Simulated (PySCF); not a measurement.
**[La(CN)2]+ relaxed at several levels**

Computed with PySCF 2.14.0, PBE0, def2-SVP on the ligands, density fitting, scalar-relativistic core potentials, no spin-orbit coupling, vacuum. Each row is relaxed at its own level from the same template. Distances are means of the shortest metal–ligand contacts, charges and spins Mulliken's; removal energies are rigid, with the ligand's formal charge and no counterpoise, so too large; for an anion taken off a cation in vacuum most of it is the attraction of opposite charges, and multiply charged cations can part far more cheaply with an electron moved from ligand to metal. lcecp potentials hold a fixed number of 4f electrons in the core, out of states, spins and gaps.

```json
{"level": "PBE0", "basis on the metal": "def2-SVP with ECP46", "point group": "C2v", "M–CN (Å)": "2.389", "charge on M (e)": "1.62", "HOMO–LUMO gap (eV)": "5.51", "removal of one CN (eV)": "12.91", "strongest infrared band, degenerate modes summed (cm⁻¹)": "2265", "unstable modes (below −25 cm⁻¹)": "0"}
```

What does the calculation give for PBE0, lcecp-1-SVP with ECP46?

point group: C2v, M–CN (Å): 2.378, charge on M (e): 1.67, removal of one CN (eV): 12.94, strongest infrared band, degenerate modes summed (cm⁻¹): 2264, unstable modes (below −25 cm⁻¹): 0.
```xyz
5

La    0.0000    0.0000   -0.6222
C     1.9770    0.0000    0.6990
N     2.9871    0.0000    1.2865
C    -1.9770    0.0000    0.6990
N    -2.9871    0.0000    1.2865
```

One start shape was tried for each, so a minimum needn't be the lowest isomer.

Time and hardware: 8 timed runs behind this (inputs of 5 atoms) needed 0.5 to 34 s of wall time each (median 17 s), on 2 threads of Arm Neoverse V1 or Arm Neoverse V2. The hosts were shared with other jobs, which can slow a run.
